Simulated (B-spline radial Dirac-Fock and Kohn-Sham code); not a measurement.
Md⁴⁺: non-radiative channels of the N2 vacancy

System: Md⁴⁺, configuration [Rn] 5f11.

Method: independent-particle radiative and Coulomb Auger rates from relativistic LDA hole-state orbitals, with Dirac-Fock energies. Computed with an atomic code on a B-spline grid. Kinetic energies are configuration averages from the vacuum level; the two-hole energies are estimated from single-hole states.

| transition | kinetic energy (eV) | width (meV) | share (%) |
| --- | --- | --- | --- |
| N2-N4N7 | – | 1580 | 13.5 |
| N2-N3O3 | 27.24 | 330 | 2.8 |
| N2-N5N6 | – | 1070 | 9.2 |
| N2-N5N7 | – | 296 | 2.5 |
| N2-N4O1 | 154.1 | 737 | 6.3 |
| N2-N3O4 | 155.9 | 213 | 1.8 |
| N2-N3O5 | 172.0 | 295 | 2.5 |
| N2-N4O2 | 241.2 | 618 | 5.3 |
| N2-N5O2 | 311.0 | 505 | 4.3 |
| N2-N3O7 | 319.2 | 126 | 1.1 |
| N2-N4O3 | 345.4 | 634 | 5.4 |
| N2-N4O4 | 475.4 | 328 | 2.8 |
| N2-N4O5 | 490.7 | 440 | 3.8 |
| N2-N6N7 | – | 203 | 1.7 |
| N2-N4P1 | 580.0 | 148 | 1.3 |
| N2-N4O6 | 635.5 | 118 | 1.0 |
| N2-N4O7 | 638.0 | 220 | 1.9 |
| N2-N6O1 | – | 122 | 1.0 |
| N2-N6O2 | – | 433 | 3.7 |
| N2-N7O2 | – | 653 | 5.6 |
| N2-N6O4 | – | 141 | 1.2 |
| N2-N6O5 | – | 146 | 1.3 |
| N2-N7O4 | – | 316 | 2.7 |
| N2-O2O5 | 1213.3 | 116 | 1.0 |

A dash stands for an energy that rests on an unreliable hole state.

Coster-Kronig rates are the weakest part of this model and often come out 1.5 to 2.5 times too large. The listed channels hold 84 % of the non-radiative rate. Summed by principal shells, of 11.6 eV in all: NNO 60.3 %, NNN 27.5 %, NNP 6.4 %, NOO 4.9 %, NOP 0.8 %.
